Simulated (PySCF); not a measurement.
Identify the unknown among the candidates.

All candidates are C7H9NO.

* Polarisability: 112.7 au [wB97X-D/def2-SVPD]
* Dipole: 3.66 D [wB97X-D/def2-SVPD]
* Rotational structure: rotational constants A, B, C: 6.314, 0.534, 0.512 GHz [PBE0-D3(BJ)/def2-SVP]
* UV, first state: lowest singlet excitation: 4.10 eV (302 nm, f = 0.001) [TDDFT wB97X-D/def2-SVPD]
* UV, strongest line: among the 6 lowest singlet transitions: S2 at 5.26 eV (236 nm, f = 0.680) [TDDFT wB97X-D/def2-SVPD]

Gas-phase values; electronic properties from PySCF, density fitting. Levels stand in brackets. Geometry: PBE0-D3(BJ)/def2-SVP, one conformer, isolated molecule.

**Question.** Which candidate is it?
A. `C=C=C=CCNC(C)=O`
B. `COCc1ccncc1`
C. `COc1cccc(N)c1`

**Answer.** A. It is `C=C=C=CCNC(C)=O`. Numbering: `[CH2:1]=[C:2]=[C:3]=[CH:4][CH2:5][NH:6][C:7]([CH3:8])=[O:9]`. Its formula, C7H9NO, gives 4 degrees of unsaturation: 0 rings and 4 π bonds in the structure found. The optimised geometry has point group C1 and is an asymmetric top.

The others, at the same levels:
- `COc1cccc(N)c1` fails: its computed lowest singlet excitation is 4.95 eV (251 nm, f = 0.040) (against 4.10 eV), static isotropic polarisability is 97.5 au (against 112.7 au) and rotational constant A is 3.617 GHz (against 6.314 GHz).
- `COCc1ccncc1` fails: its computed lowest singlet excitation is 5.10 eV (243 nm, f = 0.004) (against 4.10 eV), static isotropic polarisability is 92.5 au (against 112.7 au) and rotational constant A is 5.030 GHz (against 6.314 GHz).

Each candidate is one conformer, not necessarily the lowest. The conformers computed, where there is a choice (atom-mapped SMILES and torsion angles):
- `[CH2:1]=[C:2]=[C:3]=[CH:4][CH2:5][NH:6][C:7]([CH3:8])=[O:9]`: C3–C4–C5–N6 -119°, C4–C5–N6–C7 -112°, C5–N6–C7–C8 178°
- `[CH3:1][O:2][c:3]1[cH:4][cH:5][cH:6][c:7]([NH2:8])[cH:9]1`: C1–O2–C3–C4 -1°, H–N8–C7–C6 23°, H–N8–C7–C6 161°
- `[CH3:1][O:2][CH2:3][c:4]1[cH:5][cH:6][n:7][cH:8][cH:9]1`: C1–O2–C3–C4 179°, O2–C3–C4–C5 -4°

Wall times with 18 atoms in the input: PBE0-D3(BJ)/def2-SVP geometry optimisation (3 runs), 63 s to 2 min each; TDDFT wB97X-D/def2-SVPD (3 runs), 77 s to 5.1 min each. They ran on one thread (processor not recorded). The times give a sense of scale, and aren't a controlled comparison.
